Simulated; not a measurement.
Results of a calculation; reference values are marked as such.
Sr III, 36 electrons, occupied as [Ar] 3d10 4s2 4p5 5p1 (not the ground configuration).

Code: a radial shooting solver on a logarithmic mesh with Libxc functionals. Model: Dirac Kohn-Sham, PBE, spin-unpolarised, spherical densities, finite nucleus; open shells fill j = l - 1/2 first; Fermi nuclear charge, rms radius 4.224 fm.

Energy parts (eV):
| part | energy |
|---|---|
| total | -86481.126 |
| kinetic | 89084.732 |
| electron-nucleus | -207924.567 |
| Hartree | 35199.616 |
| exchange-correlation | -2840.907 |

Orbitals (lengths in bohr, moments of r in powers of bohr; r(90%) holds 90 % of the orbital's charge):
orbital  occ.  eigenvalue (eV)  r(90%)
1s1/2       2        -15953.51  0.0701
2s1/2       2        -2179.414   0.267
2p1/2       2        -1985.445   0.241
2p3/2       4        -1917.031   0.247
3s1/2       2        -355.9980   0.730
3p1/2       2        -285.5436   0.747
3p3/2       4        -275.0475   0.762
3d3/2       4        -151.4059   0.803
3d5/2       6        -149.5723   0.809
4s1/2       2         -61.4131    1.94
4p1/2       2         -43.5198    2.20
4p3/2       3         -42.2471    2.24
5p1/2       1         -12.4813    5.64
5p3/2       0         -12.2925    5.71

The highest occupied level is 5p1/2 at -12.481 eV. Summed over all electrons, <r^2> = 39.75 bohr^2, which gives a Langevin (diamagnetic) susceptibility term of -31.5 x 10^-6 cm^3/mol. The density falls to 0.001 e/bohr^3 at r = 4.54 bohr. The electron density at the nucleus is 6.098e+04 e/bohr^3.

The run behind this needed 0.12 s (wall time) on one thread (processor not recorded).
